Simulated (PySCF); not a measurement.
Input for PySCF:
```python
from pyscf import gto, scf, dft

mol = gto.Mole()
mol.atom = '''
    Sb   -0.091853    0.056645    0.055832
    F    -1.714909   -1.439001   -0.075634
    F     0.778870    2.010737    0.642131
    F     1.456537   -0.892723   -0.882878
'''
mol.basis = 'sto-3g'
mol.charge = 2
mol.spin = 2
mol.verbose = 5
mol.build()

mf = dft.UKS(mol)
mf.xc = 'b3lyp'
mf.kernel()
```

### Question
What is the computed total energy (B3LYP/STO-3G in PySCF)?

### Answer
-6547.664250 Ha

### Question
What is the computed number of basis functions (B3LYP/STO-3G)?

### Answer
42

### Question
Estimate the HOMO energy that B3LYP/STO-3G returns for this input.

### Answer
-19.70 eV

### Question
What nuclear repulsion energy does B3LYP/STO-3G give?

### Answer
373.8065 Eh

### Question
What is the computed <S^2> (B3LYP/STO-3G)?

### Answer
2.198

### Question
Predict the Mulliken (on the basis functions themselves) charges in atom order from B3LYP/STO-3G.

### Answer
Sb1 1.41, F2 0.24, F3 0.26, F4 0.08

These values belong to the state on which the SCF converged, which isn't shown to be the lowest.
